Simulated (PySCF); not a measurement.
**Po (polonium, neutral) across methods**

[Xe] 4f14 5d10 6s1 6p5, high-spin 3P determinant (an excited configuration). Computed with PySCF 2.14 in aug-cc-pwCVTZ-DK3 with one added diffuse shell each of s, d, f type (12s10p9d6f1g, 138 functions), with the spin-free X2C one-electron Hamiltonian (Gaussian nucleus).

```csv
method,E (hartree),mean ε 6s α (eV),mean ε 6p α (eV),mean ε 6p β (eV),Σ⟨r²⟩ (bohr²),⟨S²⟩
PBE,-22195.34,-18.307,-6.788,-5.676,78.02,2.006
PBE0,-22194.99,-20.361,-7.968,-6.385,77.89,2.010
UHF,-22188.83081,-25.812,-10.927,-7.410,79.78,2.049
r2SCAN,-22195.21,-19.225,-7.236,-5.742,77.78,2.017
```

Problem. Estimate the same row for LDA.

Solution. E (hartree) = -22181.99; mean ε 6s α (eV) = -18.521; mean ε 6p α (eV) = -6.898; mean ε 6p β (eV) = -5.876; Σ⟨r²⟩ (bohr²) = 77.74; ⟨S²⟩ = 2.004.

Spin-orbit coupling, absent here, splits the open shell strongly.
